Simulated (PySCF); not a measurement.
## Computed spin Hamiltonian

Compound: C3H4O3S (charge +1 and doublet state).
Z-matrix (Å and degrees, GFN2-xTB geometry), rows numbered from 1:
```
O 
S   1  1.4048
O   2  1.4326  1  124.42
O   2  1.5499  1  112.68  3  -139.61
C   2  1.7882  1  113.41  3   103.49
C   5  1.3346  2  146.04  1   -64.49
C   6  1.4767  5   63.59  2  -150.71
H   4  0.9641  2  116.79  1     1.24
H   6  1.0690  5  150.80  7   173.58
H   7  1.0930  5  116.48  6   116.41
H   7  1.0944  5  125.60  6   -97.82
```

The hyperfine couplings belong to this conformer and change with its torsions.

The species is `O=S(=O)(O)[C+]1[CH]C1` [radical] (charge +1).

The calculation used PySCF, UKS B3LYP, pcH-1 on C H O S, non-relativistic, mean-field spin-orbit, GIAO. The structure is a single GFN2-xTB conformer in the gas phase; no vibrational or solvent corrections. Couplings are sensitive to structure, and on GFN2-xTB geometries they can be far from those on DFT ones, by a factor of two or more for some ions and for spin on atoms past the first row. The SCF solution wasn't tested for stability.

| Quantity | Value |
| --- | --- |
| g1, g2, g3 | 2.00242, 2.00293, 2.00453 |
| g_iso | 2.00329 |
| Form of g | rhombic: the two nearest values differ by 24 % of g3 − g1 |
| ⟨S²⟩ | 0.7560 (exact 0.7500) |

Isotropic coupling and dipolar principal values T1 to T3, in mT; ρ(0) is the spin density at the nucleus (MHz turned into mT with g_iso):

```tsv
atom	isotope	a_iso	of which spin–orbit	T1	T2	T3	Mulliken spin population	ρ(0) (bohr⁻³)
O1	17O	0.06	0.00	-0.10	0.04	0.07	0.00	-0.0029
S2	33S	-0.17	0.00	-0.04	-0.01	0.05	-0.02	-0.0141
O3	17O	-0.61	-0.01	-2.63	1.29	1.34	0.22	0.0276
O4	17O	0.07	0.00	-0.05	0.01	0.04	0.00	-0.0031
C5	13C	0.07	0.00	-1.10	-0.82	1.92	0.22	0.0019
C6	13C	1.37	0.00	-1.41	-1.31	2.72	0.42	0.0342
C7	13C	-1.57	0.00	-0.44	-0.21	0.65	-0.01	-0.0392
H8	1H	-0.02	0.00	-0.04	-0.03	0.07	0.00	-0.0001
H9	1H	-0.99	0.00	-0.63	-0.14	0.78	-0.01	-0.0062
H10	1H	8.64	0.00	-0.30	-0.25	0.56	0.09	0.0542
H11	1H	8.67	0.00	-0.30	-0.23	0.53	0.09	0.0544
```

The Mulliken spin populations are largest on C6 (+0.42), C5 (+0.22), O3 (+0.22) and H11 (+0.09). Three atoms exceed +0.15.

C6, the radical centre as drawn in `O=S(=O)(O)[C+]1[CH]C1`, holds a spin population of +0.42 out of 1.

Under fast tumbling the dipolar parts average out, and these isotropic splittings remain: 2 × 1H (H10/H11, I = 1/2, 3 lines) with 8.65 mT and 1 × 1H (H9, I = 1/2, 2 lines) with 0.99 mT.

Means are taken over nuclei equivalent by connectivity, which assumes that they swap fast.

The 17O coupling of O1/O3 (mean -7.6 MHz) shows only in satellite lines or after enrichment, since that isotope makes up about 0.038 % of natural oxygen.

The 13C coupling of C7 (-44.1 MHz) shows only in satellite lines or after enrichment, since that isotope makes up about 1.07 % of natural carbon.

The spin density at the nucleus, in bohr⁻³, is negative for C7 (-0.0392), S2 (-0.0141) and H9 (-0.0062), for instance. A restricted open-shell determinant has no negative spin density anywhere; here it arises because α and β orbitals differ (spin polarisation).

Run time: the PySCF run behind this (11 atoms in its input) needed 43 s of wall time on one thread of Arm Neoverse V2, with a peak memory of 0.87 GiB. The host was shared, so the time is rough.
